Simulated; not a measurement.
A set of 12 reactions (redistribution), with CCSD(T)/CBS values in kJ/mol:

| reaction | ΔE |
| --- | --- |
| `CO[SiH](F)O[SiH2]F` + `F[SiH2]CC[SiH3]` → `CO[SiH](F)CC[SiH2]F` + `F[SiH2]O[SiH3]` | 21.2 |
| `CO[SiH](O)O` + `O[SiH2]S[SiH2]Cl` → `O[SiH2]S[SiH](O)O` + `CO[SiH2]Cl` | 4.9 |
| `[SiH3][O][Al]([SH])[Cl]` + `N[SiH2]F` → `[NH2][Al]([SH])[Cl]` + `F[SiH2]O[SiH3]` | 8.8 |
| `C[CH]([SiH3])[AlH][AlH2]` + `NCBO` → `OB[CH2][AlH2]` + `C[CH]([SiH3])[AlH][NH2]` | -196.6 |
| `B[CH2][AlH2]` + `C[N](C)[ZnH]` → `B[N](C)[ZnH]` + `C[CH2][AlH2]` | -133.7 |
| `[SiH3][SiH]1C=CS1` + `CN([SiH3])[SiH2]F` → `F[SiH2]N([SiH3])[SiH3]` + `C[SiH]1C=CS1` | -139.5 |
| `B[CH2][AlH2]` + `C[B](Cl)[GeH3]` → `C[B]([AlH2])[GeH3]` + `BCCl` | 235.2 |
| `[CH3][V]([NH2])(=[O])[F]` + `C[O][SnH2][SH]` → `C[O][V]([CH3])([NH2])=[O]` + `[F][SnH2][SH]` | -9.0 |
| `[OH][GeH2][SiH](O)O` + `O[Si@H](F)N[Si@H](O)Cl` → `O[SiH](O)N[SiH](O)Cl` + `[OH][GeH2][SiH](O)F` | 11.4 |
| `[F][Sn]([F])([I])[I]` + `C[Si](C)(C)F` → `[CH3][Sn]([F])([F])[I]` + `C[Si](C)(F)I` | 7.2 |
| `CO[SiH](N)F` + `[SiH3][O][SbH2]` → `N[SiH](F)[O][SbH2]` + `CO[SiH3]` | -6.6 |
| `C=C[Se]CO` + `[OH][InH2]` → `OC[SeH]` + `C=C[O][InH2]` | 22.0 |

Gas-phase electronic energies from the program, PBE0-D4/def2-TZVP geometries. CBS: MP2 limit from def2 TZ/QZ plus the TZ coupled-cluster correction, frozen cores. This one scheme is used for every species. Functionals use def2-TZVPP. B3LYP here is the variant with VWN-RPA as its local correlation; programs differ in this. def2 core potentials past Kr. For Ge, I, In, Sb, Se, Sn, V outer-core shells are correlated without core-valence functions, which leaves a few kJ/mol of doubt a bond. Scalar relativity is left out up to krypton. One conformer a species, not always the lowest.

(1) Give the mean, mean absolute and largest difference (level minus CCSD(T)/CBS, kJ/mol) for: PBE-D4, PBE0-D4, ωB97X-V, B2PLYP, r2SCAN, PBE0, B3LYP, SCS-MP2/def2-TZVPP, CCSD/def2-TZVPP, CCSD(T)/def2-TZVPP, HF/def2-QZVPP, HF/CBS(def2), MP2/CBS(def2), CCSD/CBS(def2). (Best estimate.)

The largest T1 diagnostic in the set is 0.032, for `[CH3][V]([NH2])(=[O])[F]` (customary mark 0.02).

CCSD(T)/CBS is a level of theory with its own doubt, and the functionals carry their triple-zeta basis error, so these figures describe this set and don't rank the functionals.

Answers

(1) The program gave:
```
             level  mean  mean absolute  largest
            PBE-D4   3.0            6.3     24.2
           PBE0-D4   2.2            4.7     16.7
           ωB97X-V   0.4            3.6     -9.5
            B2PLYP  -0.3            2.0     -5.8
            r2SCAN   0.2            3.1     -9.5
              PBE0   2.5            5.0     17.1
             B3LYP   0.3            3.6    -11.8
SCS-MP2/def2-TZVPP  -1.1            2.9     -6.8
   CCSD/def2-TZVPP   0.0            2.1      6.2
CCSD(T)/def2-TZVPP   0.2            2.0     -4.8
     HF/def2-QZVPP  -2.4            6.5    -20.7
      HF/CBS(def2)  -2.4            6.5    -20.8
     MP2/CBS(def2)  -1.1            5.2    -18.1
    CCSD/CBS(def2)  -0.2            1.2     -3.2
```

Wall times of runs on species here (5 to 18 atoms): PBE-D4/def2-TZVPP single point (46 runs), 1 to 14 s each on 2 to 4 threads, plus one NVIDIA H100 GPU for 6 of the runs; PBE0-D4/def2-TZVPP single point (46 runs), 0.96 to 17 s each on 2 to 4 threads, plus one NVIDIA H100 GPU for 6 of the runs; CCSD(T)/def2-QZVPP single point (4 runs), 3.9 to 24 s each on one NVIDIA H100 GPU, with 2 threads; MP2/def2-QZVPP single point (40 runs), 4.1 to 79 s each on 2 to 4 threads, plus one NVIDIA H100 GPU for 10 of the runs; CCSD(T)/def2-TZVPP single point (44 runs), 2.2 s to 16 min each on 2 to 4 threads, plus one NVIDIA H100 GPU for 13 of the runs; PBE0-D4/def2-TZVP vibrational analysis (30 runs), 24 s to 8.1 min each on 2 to 4 threads, plus one NVIDIA H100 GPU for 2 of the runs. They ran on various AMD EPYC, Arm Neoverse and Intel Xeon processors (where recorded). Some hosts and some GPUs were shared with other jobs. The program was a development build.
